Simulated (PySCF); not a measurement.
The PySCF input:
```python
from pyscf import gto, scf

mol = gto.Mole()
mol.atom = '''
    Ge   -1.17547558    0.12031447   -0.01616232
    Ge    1.17547558   -0.12031447    0.01616232
    H    -1.83910444   -0.70892524   -1.07255537
    H    -1.62122062    1.52722241   -0.27292961
    H    -1.82715328   -0.27710333    1.27278427
    H     1.62480881   -1.45976226    0.51414555
    H     1.85937790    0.88294663    0.89351790
    H     1.80329164    0.03562178   -1.33496274
'''
mol.basis = '6-31g'
mol.verbose = 4
mol.build()

mf = scf.RHF(mol)
mf = mf.density_fit(auxbasis='def2-universal-jkfit')
mf.kernel()
```

Question: What does this run give for the nuclear repulsion energy, number of basis functions, Mulliken (on the basis functions themselves) charges in atom order?

Answer: 
```
Property                                                                                                                                    Result
------------------------------------------------------------------  ------------------------------------------------------------------------------
nuclear repulsion energy                                                                                                               330.7972 Eh
number of basis functions                                                                                                                       66
Mulliken (on the basis functions themselves) charges in atom order  Ge1 0.41, Ge2 0.41, H3 -0.14, H4 -0.14, H5 -0.14, H6 -0.14, H7 -0.14, H8 -0.14
```
